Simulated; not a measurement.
`[NH2][Zn][O][SiH3]` + H₂ → `[SiH3][O][ZnH]` + NH₃ at 500 K and 1 bar (hydrogenolysis of a Zn–N bond).

Computed with an electronic-structure code on PBE0-D4/def2-TZVP structures; ΔE is electronic, products minus reactants. CCSD(T)/CBS adds triple-zeta CCSD(T) − MP2 to the extrapolated MP2 energy (def2 sets, frozen cores). This one scheme is used for every species. Scalar relativity is left out up to krypton. Each species was taken in one conformer, which may not be the lowest.

```tsv
species	CCSD(T)/CBS energy (Eh)	H − E (kJ/mol)	S (J/(mol·K))
`[NH2][Zn][O][SiH3]`	-2200.41345	188.4	436.8
H₂	-1.17544	41.0	145.5
`[SiH3][O][ZnH]`	-2145.08513	128.8	378.8
NH₃	-56.50880	108.2	211.8
```

H − E and S are ideal-gas, rigid-rotor, harmonic terms from PBE0-D4/def2-TZVP, for one conformer and one mirror image of each species. For small species the MP2-based limit differs from directly extrapolated CCSD(T) by up to some mEh (0.8 for H₂); such offsets cancel only in part. 1 Eh = 2625.50 kJ/mol, R = 8.31446 J/(mol·K).

Question: By hand: ΔE, ΔH, ΔS and ΔG.

Answer: ΔE = (-2145.08513) + (-56.50880) − (-2200.41345) − (-1.17544) = -0.00504 Eh = -13.2 kJ/mol. Δ(H − E) = 128.8 + 108.2 − 188.4 − 41.0 = 7.6, so ΔH = -5.6 kJ/mol. ΔS = 378.8 + 211.8 − 436.8 − 145.5 = 8.3 J/(mol·K). ΔG = -5.6 − 500 × (8.3)/1000 = -9.8 kJ/mol.

Question: By hand: the equilibrium constant, and the temperature at which ΔG would vanish if ΔH and ΔS stayed fixed.

Answer: log₁₀ K = −ΔG/(RT ln 10) = 1.0. ΔH and −TΔS have one sign here, so there is no such temperature.

TΔS isn't small against ΔH here. A doubt of 5 kJ/mol in ΔE shifts log₁₀ K by 0.5 here. Other conformers and mirror images would add mixing entropy, several J/(mol·K) or more a flexible species. Modes under 60 cm⁻¹, often nearly free rotors, make the harmonic entropy too high. These are equilibria of isolated gas molecules and say nothing of rates. Largest T1 diagnostic: 0.016 (customary marks: 0.02 for closed shells, 0.045 for open ones).

ΔS is within the doubt of such terms, so its sign, and with it that verdict, could turn.

Wall-clock times of runs on species here (2 to 9 atoms): PBE0-D4/def2-TZVP relaxation (4 runs), 0.15 s to 2.1 min each; PBE0-D4/def2-TZVP vibrational analysis (4 runs), 0.15 s to 1.9 min each. They ran on 2 to 4 threads of AMD EPYC 7R13 or Arm Neoverse V1 (where recorded). Some hosts were shared, so the times are rough. The program was a development build.
